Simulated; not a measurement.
The numbers below are computed, except where a source is named.
Fe4+, configuration [Ar] 3d4. Level of theory: scalar-relativistic Kohn-Sham, HCTH/407, spin-unpolarised, spherical densities, finite nucleus; Fermi nuclear charge, rms radius 3.7377 fm (a radial shooting solver on a logarithmic mesh with Libxc functionals).

Normalised radial functions P(r) = r R(r), r in bohr:

```
   r/bohr * 2s (the largest magnitude, 2.04, reaches the edge; | marks zero)
 0.001936                             | *
 0.002183                             | *
 0.002461                             |  *
 0.002753                             |  *
 0.003104                             |  *
   0.0035                             |   *
 0.003946                             |   *
 0.004413                             |   *
 0.004976                             |    *
  0.00561                             |    *
 0.006326                             |     *
 0.007132                             |     *
 0.007978                             |      *
 0.008995                             |       *
  0.01014                             |       *
  0.01143                             |        *
  0.01279                             |         *
  0.01442                             |         *
  0.01626                             |          *
  0.01833                             |           *
  0.02067                             |           *
  0.02312                             |            *
  0.02607                             |            *
  0.02939                             |            *
  0.03314                             |            *
  0.03706                             |            *
  0.04179                             |           *
  0.04712                             |          *
  0.05312                             |        *
   0.0599                             |      *
    0.067                             |   *
  0.07554                             |*
  0.08517                           * |
  0.09603                       *     |
   0.1074                   *         |
   0.1211               *             |
   0.1365           *                 |
    0.154       *                     |
   0.1736    *                        |
   0.1942   *                         |
   0.2189  *                          |
   0.2468  *                          |
   0.2783    *                        |
   0.3113      *                      |
   0.3509          *                  |
   0.3957             *               |
   0.4461                 *           |
    0.503                    *        |
   0.5626                       *     |
   0.6344                         *   |
   0.7153                           * |
   0.8064                            *|
    0.902                            *|
    1.017                             *
    1.147                             *
    1.293                             *
    1.458                             *
     1.63                             *
    1.838                             *
    2.073                             *
    2.337                             *
    2.614                             *
    2.947                             *
    3.323                             *
```

2s: eigenvalue -883.67 eV, 1 radial node at r = 0.0788 bohr, <r> = 0.267 bohr, 90 % of the charge inside 0.413 bohr.

The calculation behind this took 0.09 s on one thread (processor not recorded).
